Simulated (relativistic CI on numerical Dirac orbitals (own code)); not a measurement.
**K4+ to Fr4+: a trend down a group**

Calculated at this level of theory: Dirac-Coulomb-Breit CI, orbitals from a KLI potential per configuration, QED by a radiative potential, unscaled Slater integrals (own radial code, finite nucleus).

Each species is treated in one configuration, given outside its closed core. Radial values are for the open shell of highest l, unscaled and averaged over j; ζ includes the Breit term. Labels give the leading LS character, summed over repeated terms.

```csv
Ion,Configuration,Its lowest level,LS weight (%),ζ (cm⁻¹),Next level,E (cm⁻¹),⟨r⟩ (bohr),⟨r²⟩ (bohr²)
K4+,3p³,⁴S°3/2,100,1773,²D°3/2,28943,1.248,1.804
Rb4+,4p³,⁴S°3/2,98,5934,²D°3/2,23416,1.529,2.65
Cs4+,5p³,⁴S°3/2,87,11130,²D°3/2,18857,1.872,3.927
Fr4+,6p³,J = 3/2 (mixed),43,31850,²D°3/2,38149,2.02,4.556
```

ζ grows 18-fold down the group, which carries the coupling from LS towards jj.

Run times: 4 timed runs behind this took 0.07 to 0.19 s of wall time each, on one thread (processor not recorded).
